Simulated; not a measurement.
Numerical settings for neutral uranium, [Rn] 5f3 6d1 7s2. All-electron calculation, Dirac Kohn-Sham, PBEsol, spin-unpolarised, spherical densities, point nucleus; open shells fill j = l - 1/2 first. Program: a radial shooting solver on a logarithmic mesh with Libxc functionals. The defaults (mesh step 0.008 in ln r, mesh end at 40 bohr or more with all orbitals vanishing there, Anderson mixing 0.5 over 9 steps, residual threshold near 1e-9 with the energy settled to 1e-9 hartree or 1e-11 of itself, here a cap of 52 iterations) give E = -28076.031 hartree and 6d3/2 at -2.543 eV in 15 iterations. Run on one thread of a shared host, so times are rough (Arm Neoverse N1): 0.31 s of CPU time, 0.31 s wall, 15 iterations on 2728 mesh points. Changes against that run (0 stands for a change within the tolerance of the run):

setting                    iterations  converged  E (mhartree)  e(6d3/2) (meV)  CPU (s)
mesh step in ln r 0.005            15        yes             0               0     0.48
mesh step in ln r 0.02             15        yes       +0.0025               0     0.14
mesh step in ln r 0.03             15        yes       +0.0276               0     0.11
residual threshold 0.001            8        yes             0           -2.56     0.22
residual threshold 0.01             8        yes             0           -2.56     0.22
mixing 1                           13        yes             0               0     0.29
linear mixing, mixing 0.2          52         no             0        -0.00918     0.75
linear mixing, mixing 1            52         no     +1.52e+06       +2.56e+03      3.4
mixing history 20                  19        yes             0               0     0.36
iteration cap 8                     8         no             0           +1.27     0.17

No run marked as converged misses the energy by more than 1 mhartree. A mesh that ends early acts as a hard wall.
